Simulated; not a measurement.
Consider the substitution at a C–Sn bond: `F[SiH2][CH2][SnH2][F]` + H–F → `FC[SiH2]F` + `[F][SnH3]`.

Computed with an electronic-structure code on PBE0-D4/def2-TZVP structures; ΔE is electronic, products minus reactants. CCSD(T)/CBS is the MP2 limit (def2-TZVPP, def2-QZVPP) plus CCSD(T) − MP2 in def2-TZVPP, frozen cores. This one scheme is used for every species. Functionals use def2-TZVPP. def2 core potentials past Kr. For Sn outer-core shells are correlated without core-valence functions, which leaves a few kJ/mol of doubt a bond. One conformer a species, not always the lowest.

`F[SiH2][CH2][SnH2][F]`:

Z-matrix (Å, degrees):
```
Si
C 1 1.859
F 1 1.606 2 108.3
H 1 1.480 2 111.2 3 -117.4
H 1 1.480 2 111.2 3 117.4
Sn 2 2.130 1 112.1 3 180.0
H 2 1.093 1 109.9 3 59.5
H 2 1.093 1 110.0 3 -59.5
F 6 1.935 2 101.9 1 0.1
H 6 1.703 2 114.8 1 -112.3
H 6 1.702 2 114.7 1 112.5
```

H–F:

Z-matrix (Å, degrees):
```
F
H 1 0.920
```

`FC[SiH2]F`:

Z-matrix (Å, degrees):
```
C
Si 1 1.881
F 1 1.389 2 111.3
H 1 1.097 2 109.9 3 -120.2
H 1 1.096 2 111.2 3 121.0
F 2 1.598 1 109.8 3 -69.4
H 2 1.485 1 108.3 3 172.6
H 2 1.481 1 110.8 3 50.0
```

`[F][SnH3]`:

```xyz
5

F    -0.995    1.258    0.819
Sn    0.069   -0.088   -0.057
H     0.721   -1.016    1.210
H     1.234    0.786   -0.935
H    -1.030   -0.940   -1.036
```

| level | ΔE (eV) |
| --- | --- |
| PBE-D4 | 1.15 |
| r2SCAN-D4 | 1.17 |
| ωB97M-V | 1.18 |
| HF/CBS(def2) | 0.93 |

**Question.** What does CCSD(T)/CBS give? (Best estimate.)

**Answer.** Computed: +1.39 eV. The listed levels differ from it by -0.24, -0.22, -0.21, -0.46 eV.

Largest T1 diagnostic among the species: 0.014.

The D4 term adds +0.12 eV with B3LYP and +0.07 eV with PBE0; it sums over pairs of atoms, weighted by their polarisabilities, and B3LYP, whose exchange is more repulsive, gets the larger term. In def2-TZVPP, CCSD(T) changes the Hartree–Fock value by +0.37 eV (the triples alone add +0.04 eV) and MP2 changes it by +0.54 eV. From PBE to PBE0 (25 % exact exchange), in def2-TZVPP and without D4, ΔE moves by +0.06 eV.

B3LYP here is the variant with VWN-RPA as its local correlation; programs differ in this.

CCSD(T)/CBS has its own doubt, a few kJ/mol and more with outer-core shells, so smaller differences from it don't rank the levels.

Wall times of runs on species here (2 to 11 atoms): CCSD(T)/def2-QZVPP single point, 0.75 s on 2 threads; PBE0-D4/def2-TZVPP single point (4 runs), 0.15 to 6 s each on 2 threads; r2SCAN-D4/def2-TZVPP single point (4 runs), 0.5 to 7.5 s each on 2 threads; MP2/def2-QZVPP single point (3 runs), 3.6 to 18 s each on 2 threads, plus one NVIDIA H100 GPU for one of the runs; wB97M-V/def2-TZVPP single point (4 runs), 0.55 to 21 s each on 2 threads; PBE0-D4/def2-TZVP vibrational analysis (3 runs), 1.2 s to 1.7 min each on 2 threads. They ran on AMD EPYC 7R13 or Arm Neoverse V1 (where recorded). Some hosts and some GPUs were shared, so the times are rough. The program was a development build.
